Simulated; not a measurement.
Correlation energies of CH3AlOS by basis set

```xyz
7

O     0.012   -0.033   -1.126
C    -0.397    1.051   -0.623
S    -0.462    1.228    1.047
Al    0.356   -0.943    0.501
H    -0.701    1.857   -1.297
H    -0.717   -2.075    0.750
H     1.910   -1.085    0.748
```

Charge 0, multiplicity 1. The bonds changed during the relaxation, so this is another structure than the one it started from. The geometry is a stationary point of PBE0-D4/def2-TZVP. It is one conformer, not always the lowest. Frozen core, restricted reference, the Gaussian-basis code of the program. CBS rows extrapolate triple and quadruple zeta; past MP2 they add the triple-zeta difference.

| basis | HF (Eh) | MP2 corr. |
| --- | --- | --- |
| def2-SVP | -753.67971 | -0.50753 |
| def2-TZVPP | -754.04287 | -0.64317 |
| def2-QZVPP | -754.06655 | -0.69358 |

Question: Estimate the CCSD correlation energy and the (T) correction in each basis where they were run (hartree).

Answer: 
```json
{"basis": "def2-SVP", "CCSD corr.": "-0.54034", "(T)": "-0.01920"}
{"basis": "def2-TZVPP", "CCSD corr.": "-0.67276", "(T)": "-0.03193"}
{"basis": "CBS(def2)", "CCSD corr.": "-0.76051", "(T)": "as TZ"}
```

Wall times of runs on this molecule (7 atoms): PBE0-D4/def2-SVP single point, 0.65 s; PBE0-D4/def2-TZVPP single point, 1.4 s; PBE0-D4/def2-QZVPP single point, 3.9 s; MP2/def2-QZVPP single point, 9 s; PBE0-D4/def2-TZVP relaxation, 14 s; PBE0-D4/def2-TZVP vibrational analysis, 51 s. They ran on 2 threads of Intel Xeon 6975P-C. The hosts were shared, and the program was a development build.
